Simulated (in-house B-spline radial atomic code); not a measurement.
# RPA and G0W0 on wB97X: Ds⁴⁺

Configuration [Rn] 5f14 6d5 7s1, highest spin, mean-field start wB97X. Computed with an all-electron radial atomic-structure program (B-spline basis): all electrons, scalar-relativistic (spin-free one-electron X2C), finite nucleus, each spin shell either full or empty, empty states to l = 9 with an (l + 1/2)⁻⁴ tail; G0W0 by contour deformation at full frequency.

The configuration is carried over from the isoelectronic series.

Without the two-electron picture change, the correlation of inner shells comes somewhat too large for so heavy an element.

RPA overbinds a lone outer s electron by self-correlation, and G0W0 tends to as well.

Command:
```bash
python run_gw.py task.json out
```
Settings (radii: box in bohr, nucleus in fm):
```
Z                        110
electrons                106
configuration            [Rn] 5f14 6d5 7s1
hamiltonian              x2c
method                   wb97x
lmax                     9
rms_radius               6.05221
spin_polarised           True
box_radius               11.96
intervals                66
ion_configuration        [Rn] 5f14 6d5
```

Time taken, with all properties: 47 s on 1 thread of Arm Neoverse N1 (shared host).

Energies (hartree):

```json
{"term": "mean-field total", "value": "-44775.75712"}
{"term": "Hartree-Fock functional on these orbitals", "value": "-44758.60807"}
{"term": "direct second order", "value": "-11.455"}
{"term": "second-order exchange", "value": "2.7692"}
{"term": "SOSEX correction", "value": "2.6406"}
```

(1) What is the RPA correlation energy, and what remains with SOSEX?

Quasi-particle levels (eV):

| level | occupied | mean field | Σx - vxc | Σc | QP weight | G0W0 |
| --- | --- | --- | --- | --- | --- | --- |
| 7s up | yes | -51.00 | -0.97 | ? | ? | ? |
| 6d up | yes | -55.48 | -2.64 | -0.54 | 0.965 | -58.65 |
| 6p down | yes | -104.99 | -3.91 | -0.29 | 0.951 | -109.18 |
| 6d down | no | -42.39 | 4.41 | -3.16 | 0.965 | -41.13 |

G0W0 = mean field + (Σx - vxc) + Σc, with Σc (partial-wave tail included) taken at the quasi-particle energy. Only the outer levels were computed. Levels of low weight are left out.

(2) Where does G0W0 put 7s up?

(3) What does it cost to remove one electron (to [Rn] 5f14 6d5) by differences of total energies, each species on its own start (correlation terms add to the Hartree-Fock functional)?

Results:

(1) RPA gives -10.207 hartree (-2.62 eV per electron); RPA + SOSEX gives -7.5665, and the second-order doubles -8.6855 hartree (no singles). SOSEX takes back 26 % of the RPA value.

(2) At -53.50 eV, with Σc = -1.53 eV and a quasi-particle weight of 0.975.

(3) wB97X 52.01 eV, Hartree-Fock functional 51.65 eV, + RPA 53.26 eV, + RPA + SOSEX 52.77 eV, + second order 53.69 eV.
